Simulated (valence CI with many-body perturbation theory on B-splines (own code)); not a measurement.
Fm85+: electric-dipole lines

Method: relativistic CI+MBPT: five valence electrons over a frozen Dirac-Fock core [Ne], a basis of 11 s, 11 p, 10 d, 8 f, 5 g, 2 h functions for each j, with the one-electron correlation potential Σ1, the two-electron term Σ2, the three-electron term Σ3, Breit, model QED; selected CI, second order for the rest, scaled by the run's own slope (own B-spline code, finite nucleus).

The last digits are not significant, and no measured levels were compared; by estimate large intervals hold to a few tenths of a per cent, small ones and those within an open d or f shell to about a per cent. Among the levels kept, up to 3500 cm⁻¹ of a level comes from second order outside the variational space, and about a tenth of that is noise between levels of different J, which matters for small intervals.

Lines 1 to 50 of 596 in falling wavelength, among levels below 4374.1 eV, chosen from the strongest by gf and those to the six lowest levels. Wavelengths and rates use the calculated energies. Electric multipoles are in the length gauge with retardation, E1 and E2 with the static RPA response of the core. Weak lines are less certain than strong ones. Lines between different terms over intervals too small for the method are left out, as are lines whose strength nearly cancels. The highest levels of a list are the least certain.

Levels are named by their leading jj configuration (3d3/2^4 stands for four electrons in 3d with j = 3/2), which in mixed levels can hold well under half, so a name can repeat and another be missing. Letters in brackets count levels of one name in rising energy.

| λ vac (Å) | Upper | Lower | A (s⁻¹) | S (a.u.) |
| --- | --- | --- | --- | --- |
| 57.57 | (3s 3p1/2 3p3/2 3d3/2^2) J=9/2 | (3s^2 3p3/2 3d3/2^2) J=7/2 | 1.35e+10 | 1.28e-02 |
| 52.07 | (3s 3p1/2^2 3d3/2 3d5/2) J=9/2 | (3s^2 3p1/2 3d3/2 3d5/2) J=7/2 [b] | 2.46e+10 | 1.72e-02 |
| 50.87 | (3s 3p1/2^2 3p3/2 3d3/2) J=7/2 | (3s^2 3p1/2 3p3/2 3d3/2) J=5/2 [b] | 2.02e+10 | 1.05e-02 |
| 48.92 | (3s 3p1/2 3p3/2^2 3d3/2) J=9/2 | (3s^2 3p3/2^2 3d3/2) J=7/2 | 2.99e+10 | 1.73e-02 |
| 47.43 | (3s 3p1/2 3p3/2 3d3/2^2) J=7/2 [b] | (3s^2 3p3/2 3d3/2^2) J=7/2 | 3.06e+10 | 1.29e-02 |
| 45.47 | (3s 3p1/2^2 3p3/2 3d5/2) J=9/2 | (3s^2 3p1/2 3p3/2 3d5/2) J=9/2 | 2.77e+10 | 1.29e-02 |
| 45.02 | (3s 3p1/2^2 3p3/2^2) J=5/2 | (3s^2 3p1/2 3p3/2^2) J=5/2 | 2.35e+10 | 6.34e-03 |
| 44.76 | (3s 3p1/2 3p3/2^2 3d5/2) J=11/2 | (3s^2 3p3/2^2 3d5/2) J=9/2 | 4.90e+10 | 2.60e-02 |
| 44.51 | (3s 3p1/2^2 3p3/2 3d5/2) J=7/2 [a] | (3s^2 3p1/2 3p3/2 3d5/2) J=5/2 [b] | 2.77e+10 | 9.64e-03 |
| 44.12 | (3s 3p1/2 3p3/2^2 3d5/2) J=9/2 [b] | (3s^2 3p3/2^2 3d5/2) J=7/2 | 4.88e+10 | 2.07e-02 |
| 43.88 | (3s^2 3p1/2 3p3/2 3d3/2) J=3/2 [a] | (3s^2 3p1/2 3p3/2^2) J=1/2 | 3.24e+08 | 5.41e-05 |
| 43.77 | (3s 3p1/2 3p3/2^2 3d5/2) J=7/2 [e] | (3s^2 3p3/2^2 3d5/2) J=5/2 [b] | 5.10e+10 | 1.69e-02 |
| 43.61 | (3s 3p1/2^2 3d5/2^2) J=9/2 | (3s^2 3p1/2 3d5/2^2) J=9/2 | 4.18e+10 | 1.71e-02 |
| 43.35 | (3s 3p1/2 3p3/2^3) J=5/2 | (3s^2 3p3/2^3) J=3/2 | 4.64e+10 | 1.12e-02 |
| 42.91 | (3p1/2^2 3p3/2^2 3d3/2) J=7/2 | (3s 3p1/2 3p3/2^2 3d3/2) J=7/2 [c] | 3.88e+10 | 1.21e-02 |
| 42.76 | (3s 3p1/2^2 3d5/2^2) J=9/2 | (3s^2 3p1/2 3d5/2^2) J=7/2 | 7.90e+10 | 3.05e-02 |
| 42.76 | (3s 3p1/2^2 3p3/2 3d5/2) J=9/2 | (3s^2 3p1/2 3p3/2 3d5/2) J=7/2 [a] | 6.07e+10 | 2.34e-02 |
| 42.64 | (3s 3p1/2^2 3p3/2^2) J=5/2 | (3s^2 3p1/2 3p3/2^2) J=3/2 | 4.21e+10 | 9.66e-03 |
| 42.58 | (3s 3p1/2^2 3p3/2 3d5/2) J=5/2 | (3s^2 3p1/2 3p3/2 3d5/2) J=5/2 [a] | 3.98e+10 | 9.10e-03 |
| 42.40 | (3s 3p1/2^2 3d5/2^2) J=5/2 | (3s^2 3p1/2 3d5/2^2) J=5/2 | 5.64e+10 | 1.27e-02 |
| 42.40 | (3s 3p1/2^2 3p3/2 3d3/2) J=5/2 [a] | (3s^2 3p1/2 3p3/2 3d3/2) J=5/2 [a] | 3.87e+10 | 8.74e-03 |
| 42.33 | (3s 3p1/2^2 3p3/2 3d3/2) J=7/2 | (3s^2 3p1/2 3p3/2 3d3/2) J=7/2 | 4.02e+10 | 1.20e-02 |
| 42.18 | (3s 3p1/2^2 3p3/2^2) J=1/2 | (3s^2 3p1/2 3p3/2^2) J=1/2 | 5.03e+10 | 3.72e-03 |
| 42.01 | (3s 3p1/2 3p3/2^2 3d3/2) J=5/2 [c] | (3s^2 3p3/2^2 3d3/2) J=5/2 | 3.50e+10 | 7.68e-03 |
| 41.96 | (3s 3p1/2^2 3d3/2 3d5/2) J=7/2 [a] | (3s^2 3p1/2 3d3/2 3d5/2) J=7/2 [a] | 5.25e+10 | 1.53e-02 |
| 41.95 | (3s 3p1/2^2 3d5/2^2) J=5/2 | (3s^2 3p1/2 3d5/2^2) J=3/2 | 6.79e+10 | 1.48e-02 |
| 41.86 | (3s 3p1/2^2 3p3/2 3d5/2) J=5/2 | (3s^2 3p1/2 3p3/2 3d5/2) J=3/2 [a] | 5.67e+10 | 1.23e-02 |
| 41.65 | (3p1/2^2 3p3/2^2 3d3/2) J=5/2 | (3s 3p1/2 3p3/2^2 3d3/2) J=5/2 [c] | 3.75e+10 | 8.03e-03 |
| 41.56 | (3s 3p1/2^2 3d3/2 3d5/2) J=7/2 [a] | (3s^2 3p1/2 3d3/2 3d5/2) J=5/2 [a] | 5.03e+10 | 1.43e-02 |
| 41.23 | (3s 3p1/2^2 3d5/2^2) J=1/2 | (3s^2 3p1/2 3d5/2^2) J=1/2 | 1.29e+11 | 8.92e-03 |
| 41.13 | (3s 3p1/2 3p3/2^2 3d5/2) J=7/2 [d] | (3s^2 3p3/2^2 3d5/2) J=5/2 [a] | 3.61e+10 | 9.91e-03 |
| 41.10 | (3s 3p1/2 3p3/2^2 3d3/2) J=7/2 [c] | (3s^2 3p3/2^2 3d3/2) J=7/2 | 5.71e+10 | 1.57e-02 |
| 41.03 | (3s 3p1/2^2 3d3/2 3d5/2) J=9/2 | (3s^2 3p1/2 3d3/2 3d5/2) J=9/2 | 5.27e+10 | 1.80e-02 |
| 41.03 | (3s 3p1/2^2 3p3/2 3d5/2) J=3/2 [b] | (3s^2 3p1/2 3p3/2 3d5/2) J=3/2 [b] | 6.28e+10 | 8.56e-03 |
| 40.98 | (3s^2 3p1/2 3p3/2 3d3/2) J=1/2 [a] | (3s^2 3p1/2 3p3/2^2) J=1/2 | 4.34e+10 | 2.95e-03 |
| 40.63 | (3s^2 3p1/2 3p3/2 3d3/2) J=3/2 [b] | (3s^2 3p1/2 3p3/2^2) J=1/2 | 6.91e+09 | 9.15e-04 |
| 40.51 | (3s^2 3p1/2 3p3/2 3d3/2) J=3/2 [a] | (3s^2 3p1/2 3p3/2^2) J=5/2 | 3.83e+10 | 5.03e-03 |
| 40.31 | (3s 3p1/2^2 3p3/2 3d5/2) J=3/2 [a] | (3s^2 3p1/2 3p3/2 3d5/2) J=5/2 [a] | 7.21e+10 | 9.32e-03 |
| 40.16 | (3s 3p1/2 3p3/2^2 3d5/2) J=5/2 [e] | (3s^2 3p3/2^2 3d5/2) J=5/2 [a] | 4.13e+10 | 7.92e-03 |
| 40.16 | (3s 3p1/2^2 3d3/2^2) J=3/2 | (3s^2 3p1/2 3d3/2^2) J=5/2 | 1.03e+11 | 1.31e-02 |
| 39.89 | (3s 3p1/2^2 3d5/2^2) J=3/2 | (3s^2 3p1/2 3d5/2^2) J=5/2 | 1.04e+11 | 1.30e-02 |
| 39.89 | (3s 3p1/2 3p3/2^2 3d5/2) J=5/2 [f] | (3s^2 3p3/2^2 3d5/2) J=5/2 [b] | 4.83e+10 | 9.07e-03 |
| 39.74 | (3s 3p1/2 3p3/2^2 3d5/2) J=7/2 [b] | (3s^2 3p3/2^2 3d5/2) J=7/2 | 4.50e+10 | 1.12e-02 |
| 39.43 | (3s 3p1/2 3p3/2^3) J=3/2 [b] | (3s^2 3p3/2^3) J=3/2 | 5.90e+10 | 7.14e-03 |
| 39.42 | (3s 3p1/2 3p3/2 3d3/2^2) J=9/2 | (3s 3p1/2 3p3/2^2 3d3/2) J=7/2 [b] | 2.61e+10 | 7.89e-03 |
| 39.34 | (3s 3p1/2^2 3d3/2 3d5/2) J=7/2 [b] | (3s^2 3p1/2 3d3/2 3d5/2) J=9/2 | 9.41e+10 | 2.26e-02 |
| 39.24 | (3s 3p1/2^2 3d5/2^2) J=7/2 | (3s^2 3p1/2 3d5/2^2) J=9/2 | 1.01e+11 | 2.41e-02 |
| 38.94 | (3s^2 3p1/2 3p3/2 3d3/2) J=5/2 [a] | (3s^2 3p1/2 3p3/2^2) J=5/2 | 2.03e+10 | 3.56e-03 |
| 38.90 | (3s^2 3p1/2 3d3/2^2) J=5/2 | (3s^2 3p1/2 3p3/2 3d3/2) J=7/2 | 8.23e+10 | 1.43e-02 |
| 38.84 | (3s^2 3p1/2 3d3/2 3d5/2) J=5/2 [b] | (3s^2 3p1/2 3p3/2 3d5/2) J=7/2 [b] | 7.06e+10 | 1.22e-02 |

Cost: the calculation behind this took 2.1 min (wall time) on one thread of Intel Xeon Platinum 8488C (Sapphire Rapids). The host was shared with other jobs, which can slow a run.
